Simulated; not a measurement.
Question: These are the eigenvalues of the occupied orbitals of an atom or ion with whole-number occupations (Ry). All-electron calculation, scalar-relativistic Kohn-Sham, PBE, spin-polarised, spherical densities, finite nucleus; Fermi nuclear charge, rms radius of each element as measured or else 0.836 A^(1/3) + 0.57 fm. Program: a radial shooting solver on a logarithmic mesh with Libxc functionals.

| orbital | eigenvalue |
|---|---|
| 1s up | -10313.70 |
| 1s down | -10312.88 |
| 2s up | -2434.999 |
| 2s down | -2434.389 |
| 2p up | -2093.924 |
| 2p down | -2093.080 |
| 3s up | -981.6385 |
| 3s down | -978.7941 |
| 3p up | -883.7303 |

Which element is it, and in what charge state? The configuration may be excited. Open shells, if any, are filled with parallel spins first.

Answer: Z = 97, berkelium, charge +83: Bk83+ in [Ne] 3s2 3p2. The list shows which subshells hold electrons but not how many an open one holds; the 1s level, -5156.8 hartree, gives Z - s = 101.6 by -(Z - s)^2/2, which with screening and relativity narrows Z to a few neighbours, and the depths of the outer levels then fix element, charge and occupations together.

Timing: the calculation behind this took 0.1 s of wall time on one thread (processor not recorded).
